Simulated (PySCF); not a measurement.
A series of related compounds: SMILES C[Si]C, C2H6Si; `Cl[Si]Cl`, Cl2Si; SMILES N[Si]N, H4N2Si; `Br[Si]Br`, Br2Si; `[SiH2]`, H2Si; `F[Si]F`, F2Si.

Level of theory: NMR shieldings at PBE0/pcSseg-1/GIAO, structure optimised with PBE0-D3(BJ)/def2-SVP, in PySCF 2.14.0 with density-fitted response routines (isolated molecule, one conformer, averaged over atoms made equivalent by symmetry, fast rotation or ring inversion, relativity neglected).

Scale: ²⁹Si (351.99 ppm) against TMS (reference shieldings calculated alike).

Problem. How does the ²⁹Si shift change along the series?

Solution. 
```csv
compound,change,δ (ppm),HOMO–LUMO gap (eV)
SiMe2,ligand (both): Cl to Me,820.9,3.76
SiCl2,base,294.8,4.84
Si(NH2)2,ligand (both): Cl to NH2,123.0,6.15
SiBr2,ligand (both): Cl to Br,399.1,4.44
SiH2,ligand (both): Cl to H,884.4,3.71
SiF2,ligand (both): Cl to F,22.2,6.18
```

Relativistic effects, spin–orbit coupling among them, are left out; they matter for Br and for the light atoms bonded to it.

Cost: 6 timed runs behind this (PBE0/pcSseg-1 NMR shielding; inputs of 3 to 9 atoms) needed 1 to 6 s of wall time each (median 2.4 s), on one thread (processor not recorded).
